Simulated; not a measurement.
Values are calculated unless marked as measured or tabulated.
Task: These are the eigenvalues of the occupied orbitals of an atom or ion with whole-number occupations (hartree). Code: a radial shooting solver on a logarithmic mesh with Libxc functionals. Model: scalar-relativistic Kohn-Sham, exchange-only LDA, spin-polarised, spherical densities, point nucleus.

| orbital | eigenvalue |
|---|---|
| 1s up | -4485.202 |
| 1s down | -4485.194 |
| 2s up | -928.7896 |
| 2s down | -928.6172 |
| 2p up | -786.8548 |
| 2p down | -786.7024 |
| 3s up | -311.4113 |
| 3s down | -311.2885 |
| 3p up | -271.8383 |
| 3p down | -271.7052 |
| 3d up | -239.2220 |
| 3d down | -239.0569 |
| 4s up | -144.7558 |
| 4s down | -144.3201 |
| 4p up | -130.2589 |
| 4p down | -129.8295 |
| 4d up | -117.3222 |

Which element is it, and in what charge state? The configuration may be excited. Open shells, if any, are filled with parallel spins first.

Result: Z = 93, neptunium, charge +54: Np54+ in [Kr] 4d3. The list shows which subshells hold electrons but not how many an open one holds; the 1s level, -4485.2 hartree, gives Z - s = 94.7 by -(Z - s)^2/2, which with screening and relativity narrows Z to a few neighbours, and the depths of the outer levels then fix element, charge and occupations together.

Timing: the calculation behind this took 0.2 s of wall time on one thread (processor not recorded).
